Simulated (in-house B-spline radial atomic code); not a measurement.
Ionisation energies along the 98-electron series, configuration [Rn] 5f12, as differences of self-consistent energies. Dirac energy differences include first-order Breit, QED and recoil terms. NIST's values go from ground level to ground level; the uncertainty of those that are theory runs from under 0.1 % in few-electron ions to several per cent in heavy many-electron ones. Computed with a radial B-spline atomic code at the basis-set limit: Dirac-Hartree-Fock, average of the configuration, finite nuclei.

For ions that NIST doesn't list, the configuration is carried over from the isoelectronic series.

```csv
ion,configuration after,ionisation energy (eV),IE/(q+1)² (eV),Breit and QED recoil part (eV),tabulated value (eV),tabulated kind,computed minus tabulated (eV)
Mt11+,[Rn] 5f11,237.0,1.6457,0.24807,235.9,tabulated theory,1.1
Ds12+,[Rn] 5f11,267.7,1.584,0.25243,266,tabulated theory,1.7
Rg13+,[Rn] 5f11,?,?,?,-,-,-
Cn14+,[Rn] 5f11,332.9,1.4795,0.25747,-,-,-
Fl16+,[Rn] 5f11,403.0,1.3944,0.25748,-,-,-
Mc17+,[Rn] 5f11,439.8,1.3575,0.25556,-,-,-
Lv18+,[Rn] 5f11,?,?,?,-,-,-
Ts19+,[Rn] 5f11,517.1,1.2926,0.24766,-,-,-
Og20+,[Rn] 5f11,557.4,1.264,0.24159,-,-,-
```

(1) Fill in the row of Rg13+.

(2) Fill in the row of Lv18+.

Where a p, d or f electron is removed, the computed value is a mean over both j, so it misses the tabulated one by a part of the spin-orbit splitting; averaging over terms and missing correlation add to the gap, relatively most at low charge.

## Answers

(1) ionisation energy (eV): 299.7; IE/(q+1)² (eV): 1.5289; Breit and QED recoil part (eV): 0.25557.

(2) ionisation energy (eV): 477.9; IE/(q+1)² (eV): 1.3237; Breit and QED recoil part (eV): 0.25229.

Time and hardware: 18 timed runs behind this took 1 to 2.5 s of wall time each (median 1.6 s), on one thread (processor not recorded).
